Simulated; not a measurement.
Species: AlO, charge 0, doublet. AlO (SMILES [Al]=[O], doublet).
B3LYP-D3(BJ)/def2-TZVP minimum from the program:
```
Al
O 1 1.6274
```
Charge 0, spin multiplicity 2.

Quantity: atomisation energy (electronic, to ground-state atoms), in kJ/mol. UHF or UKS for unpaired electrons; spin-orbit terms are left out. CBS(X,Y): correlation extrapolated as X^-3, Hartree-Fock from the larger set (Q,5: extrapolated as (X+1)exp(-9√X)). A bracket is a step between two methods taken in the basis named. Functionals run without relativity, which enters their misses. Double hybrids freeze cores in their MP2 part. 'core' is core correlation in cc-pwCVTZ (1s frozen past Ne), 'X2C' scalar relativity in cc-pVTZ-DK, both at CCSD(T). For partners of very few electrons the exact lower level stands in for a higher one. The UHF reference of AlO ([O]=[Al], doublet) is spin-contaminated (<S^2> up to 0.06 over the pure value in the sets run). The determinant of AlO ([O]=[Al], doublet) is a saddle point of the SCF energy; a lower one exists, which strains HF and MP2.

CCSD(T)/CBS(cc-pV(Q+d)Z,cc-pV(5+d)Z) + [CCSDT(Q) - CCSD(T)]/cc-pV(Q+d)Z + [CCSDTQ - CCSDT(Q)]/cc-pV(D+d)Z + core + X2C gives 514.6 kJ/mol.

Q: How far off this value is PBE/def2-TZVPD, in which direction, and which of these levels come nearer: r2SCAN/def2-TZVPD, PBE0/def2-TZVPD, wB97M-V/def2-TZVPD, B2PLYP/def2-TZVPD, CCSD(T)/CBS(cc-pV(Q+d)Z,cc-pV(5+d)Z) + core + X2C?

A: PBE gives 549.8 kJ/mol, 35.2 kJ/mol above it. Differences of the others: r2SCAN/def2-TZVPD 10.5; PBE0/def2-TZVPD -27.1; wB97M-V/def2-TZVPD -13.5; B2PLYP/def2-TZVPD -9.8; CCSD(T)/CBS(cc-pV(Q+d)Z,cc-pV(5+d)Z) + core + X2C -9.6 kJ/mol. Nearer than PBE: r2SCAN/def2-TZVPD, PBE0/def2-TZVPD, wB97M-V/def2-TZVPD, B2PLYP/def2-TZVPD, CCSD(T)/CBS(cc-pV(Q+d)Z,cc-pV(5+d)Z) + core + X2C.
